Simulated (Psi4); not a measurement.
C₂H₂BF, singlet, geometry from GFN2-xTB. Base run: CCSD(T)/cc-pVDZ run with Psi4.

Here is a job for Psi4.
```
memory 2 GB

molecule mol {
0 1
  B    -0.798247   -0.339006   -0.118374
  C     0.633851    0.020676   -0.448895
  C     1.773370    0.304217   -0.717696
  H     2.768287    0.550122   -0.956002
  F    -1.302444    0.013578    1.044866
  H    -1.498389   -0.926649   -0.856375
}

set basis cc-pvdz
set reference rhf
set freeze_core true

energy('ccsd(t)')
print_variables()
```

The base run was repeated with changes; each row names its change, and settings that it needs were set with it.

```json
[
 {"change": "base", "ΔE vs base (mEh)": "0.000", "MP2 correlation (Eh)": "-0.51079", "basis functions": "66", "core-seconds (rough)": "10"},
 {"change": "method = dlpno-mp2", "ΔE vs base (mEh)": "40.569", "MP2 correlation (Eh)": "-0.51073", "basis functions": "66", "core-seconds (rough)": "3"},
 {"change": "method = fno-ccsd(t)", "ΔE vs base (mEh)": "0.000", "MP2 correlation (Eh)": "-0.51079", "basis functions": "66", "core-seconds (rough)": "20"},
 {"change": "method = mp4", "ΔE vs base (mEh)": "-1.582", "MP2 correlation (Eh)": "-0.51079", "basis functions": "66", "core-seconds (rough)": "10"},
 {"change": "method = qcisd(t)", "ΔE vs base (mEh)": "-0.729", "MP2 correlation (Eh)": "-0.51079", "basis functions": "66", "core-seconds (rough)": "10"},
 {"change": "method = ccsd", "ΔE vs base (mEh)": "17.567", "MP2 correlation (Eh)": "-0.51079", "basis functions": "66", "core-seconds (rough)": "9"},
 {"change": "method = mp2", "ΔE vs base (mEh)": "40.525", "MP2 correlation (Eh)": "-0.51078", "basis functions": "66", "core-seconds (rough)": "3"},
 {"change": "method = mp3", "ΔE vs base (mEh)": "26.731", "MP2 correlation (Eh)": "-0.51078", "basis functions": "66", "core-seconds (rough)": "3"}
]
```
